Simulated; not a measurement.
`N=CC(F)[SiH3]` + `C[NH][GeH3]` → `C[N]([SiH3])[GeH3]` + `N=CCF`  (ligand exchange at the Si–C bond)

Program: an electronic-structure code. Geometries: PBE0-D4/def2-TZVP. ΔE: electronic, gas phase. CBS: MP2 limit from def2 TZ/QZ plus the TZ coupled-cluster correction, frozen cores. Functionals use def2-TZVPP. For Ge outer-core shells are correlated without core-valence functions, which leaves a few kJ/mol of doubt a bond. Scalar relativity is left out up to krypton. Each species was taken in one conformer, which may not be the lowest.

Task: Is it downhill or uphill in electronic energy at CCSD(T)/CBS, and by how much? (An estimate is asked.)

Result: the program gave: Downhill: ΔE = -82.2 kJ/mol.

Task: What do these levels give: r2SCANh-D4, r2SCAN0-D4, B2PLYP, revPBE, BLYP, PBE0, r2SCANh, r2SCAN0, SCS-MP2/def2-TZVPP, MP2/def2-QZVPP, SCS-MP2/def2-QZVPP, MP2/CBS(def2)? (An estimate is asked.)

Result: The calculation gave: r2SCANh-D4 -78.6, r2SCAN0-D4 -81.2, B2PLYP -80.8, revPBE -64.2, BLYP -69.1, PBE0 -74.2, r2SCANh -77.9, r2SCAN0 -80.5, SCS-MP2/def2-TZVPP -87.9, MP2/def2-QZVPP -87.3, SCS-MP2/def2-QZVPP -87.0, MP2/CBS(def2) -86.3 kJ/mol.

Largest T1 diagnostic among the species: 0.013.

From PBE to PBE0 (25 % exact exchange), in def2-TZVPP and without D4, ΔE moves by −7.0 kJ/mol. Leaving LDA and LC-ωPBE aside and taking each functional with its dispersion term where it has one, the values, not all of them listed here, spread over 17.8 kJ/mol, from BHLYP-D4 to PBE-D4. LDA lies −6.7 kJ/mol from PBE without D4. The D4 term adds −4.2 kJ/mol with B3LYP and −2.2 kJ/mol with PBE0; it sums over pairs of atoms, weighted by their polarisabilities, and B3LYP, whose exchange is more repulsive, gets the larger term.

B3LYP here is the variant with VWN-RPA as its local correlation; programs differ in this.

Wall-clock times of runs on species here (8 to 13 atoms): LC-wPBE/def2-TZVPP single point (3 runs), 2 to 14 s each; PBE0-D4/def2-TZVPP single point (4 runs), 2.3 to 20 s each; r2SCAN0-D4/def2-TZVPP single point (4 runs), 4 to 23 s each; r2SCANh-D4/def2-TZVPP single point (4 runs), 3.8 to 22 s each; MP2/def2-QZVPP single point (4 runs), 16 to 84 s each; PBE0-D4/def2-TZVP vibrational analysis (4 runs), 74 s to 9.5 min each. They ran on 2 to 4 threads of AMD EPYC or Arm Neoverse V2 (where recorded). Some hosts were shared with other jobs. The program was a development build.
